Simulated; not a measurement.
One elementary step

Start structure (BNH3BrF2, singlet), relaxed at PBE0-D4/def2-TZVP:

```xyz
8
angstrom
B -0.2528 0.2560 -0.7183
Br 1.1683 -0.6650 -1.8378
F -1.5004 -0.2361 -0.9384
F -0.1570 1.6112 -0.7528
H 1.0615 0.1458 1.0447
N 0.1231 -0.1718 0.8191
H 0.0960 -1.1833 0.9110
H -0.5386 0.2432 1.4724
```

The step: BBrF₂ ([F][B]([F])[Br]) + NH₃ → BNH₂F₂ ([NH2][B]([F])[F]) + HBr; bonds formed: Br2–H5; dative contacts that become bonds: B1–N6; bonds broken: B1–Br2, H5–N6. Computed with an electronic-structure code (basis: def2-TZVPP and def2-QZVPP); correlated methods freeze the cores. Filled d shells of the heavier atoms are correlated. The def2 sets are not built for correlating such inner shells, so the correlated values are less sure here. Extrapolation: Hartree–Fock as exp(−7.88 √X), correlation as X^−2.97. Energies below are by CCSD(T) at an estimated basis limit (MP2 extrapolated from triple and quadruple zeta, plus CCSD(T) − MP2 in triple zeta).

Question: What are the electronic barrier and the energy of the step, from the start structure to the end structure? (To be estimated.)

Answer: The calculation gives: Barrier 25.64 kcal/mol; step energy 11.50 kcal/mol (uphill); reverse barrier, their difference, 14.14 kcal/mol. Barrier and step energy count from the start structure, the reverse barrier from the end structure.

The saddle point: One imaginary mode of 639i cm⁻¹.
```json
{"pair": "B1–N6", "start (Å)": "1.64", "saddle (Å)": "1.50", "end (Å)": "1.41"}
{"pair": "Br2–H5", "start (Å)": "3.00", "saddle (Å)": "1.78", "end (Å)": "1.44"}
{"pair": "B1–Br2", "start (Å)": "2.03", "saddle (Å)": "2.84", "end (Å)": "4.10"}
{"pair": "H5–N6", "start (Å)": "1.02", "saddle (Å)": "1.21", "end (Å)": "2.07"}
```

Zero-point energy (harmonic, PBE0-D4): ZPE is 31.92 kcal/mol at the start and 28.26 kcal/mol at the saddle, so the barrier goes from 25.64 to 21.98 kcal/mol.

First-order rate constant out of the start structure at 298 K by transition-state theory, with harmonic vibrational free energies alone and no tunnelling: ΔA‡ = 21.91 kcal/mol, so k = (kB T/h) exp(−ΔA‡/kB T) ≈ 10^-3 s⁻¹ (an order of magnitude at best: rotation, the number of equivalent paths and anharmonicity are left out).

No T1 diagnostic of these runs exceeds 0.011.

The step is the kind of exchange with an N–H group that builds nitride films in atomic layer and chemical vapour deposition.

Labels in which every atom is bracketed show which atoms are joined, not bond orders.

For scale, one of the runs: CCSD(T)/def2-TZVPP, 214 basis functions, launched by `dft run in.yaml --threads 8 --pin off --events-out ev --progress --plain --max-ram 19148MiB`. Hardware: 8 CPU threads of an Intel Xeon Platinum 8488C, shared host. Wall time 54 s; peak host memory 3.6 GiB.
